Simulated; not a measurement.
Species: Cf66+. Configuration: [Ar] 3d10 4s2 4p2 (the NIST ground configuration).

Method: Dirac Kohn-Sham, PBE, spin-unpolarised, spherical densities, point nucleus; open shells fill j = l - 1/2 first; computed with a radial shooting solver on a logarithmic mesh with Libxc functionals.

Energy parts (eV):
| part | energy |
|---|---|
| total | -795771.99 |
| kinetic | 1043790.09 |
| electron-nucleus | -1952968.09 |
| Hartree | 123489.05 |
| exchange-correlation | -10083.03 |

Orbitals (lengths in bohr, moments of r in powers of bohr; r(90%) holds 90 % of the orbital's charge):
orbital,occ.,eigenvalue (eV),r(90%),<1/r>
1s1/2,2,-139711.1,0.0231,139.0
2s1/2,2,-30119.82,0.0811,35.70
2p1/2,2,-29248.70,0.0699,35.51
2p3/2,4,-23954.46,0.0845,24.58
3s1/2,2,-10663.71,0.194,13.10
3p1/2,2,-10284.71,0.186,12.97
3p3/2,4,-8992.997,0.211,10.07
3d3/2,4,-8438.575,0.187,9.939
3d5/2,6,-8182.323,0.194,9.398
4s1/2,2,-5241.865,0.369,6.306
4p1/2,2,-5074.312,0.366,6.214
4p3/2,0,-4620.531,0.401,5.189
4d3/2,0,-4381.192,0.388,5.074
4d5/2,0,-4289.214,0.397,4.878
5s1/2,0,-3111.808,0.605,3.688

The highest occupied level is 4p1/2 at -5074.3 eV. The density falls to 0.001 e/bohr^3 at r = 0.68 bohr. Summed over all electrons, <r^2> = 0.6719 bohr^2, which gives a Langevin (diamagnetic) susceptibility term of -0.532 x 10^-6 cm^3/mol. For comparison, the ionisation energy in NIST's Atomic Spectra Database is 5100 eV (theoretical). In exact Kohn-Sham theory the highest level is minus the ionisation energy, but local and semilocal functionals leave it too shallow, through self-interaction and a potential that decays too fast; potentials with the right tail come closer.

Beside tabulated values, note that spin-unpolarised runs miss the spin-polarisation part of the exchange energy of open shells.

Timing: the run behind this took 0.13 s of wall time on one thread (processor not recorded).
